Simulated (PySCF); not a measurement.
1-fluorosilolane (C4H9FSi), SMILES F[SiH]1CCCC1.

Geometry optimised at B3LYP-D3(BJ)/def2-SVP. Other conformers were not sampled.

Two levels are set side by side: TDDFT-PBE/def2-SVPD (PySCF) and TDDFT-PBE0/def2-SVPD (PySCF). Vertical, same geometry. The lowest singlet is HOMO→LUMO 99 % with PBE and HOMO→LUMO 73 %, HOMO→LUMO+1 24 % with the other functional; states are paired by order. Differences are taken from unrounded values.

```csv
quantity,TDDFT-PBE0,TDDFT-PBE,TDDFT-PBE minus TDDFT-PBE0
lowest singlet excitation (eV),7.33,6.70,-0.64
lowest triplet excitation (TDA) (eV),6.96,6.41,-0.55
```

Functionals without exact exchange tend to place singlet excitations lower, as here. Differences between two approximate levels are no errors against the true value.

Rough cost on one machine, each run with all the roots and properties that it gave: TDDFT-PBE0 against TDDFT-PBE about 4 times.
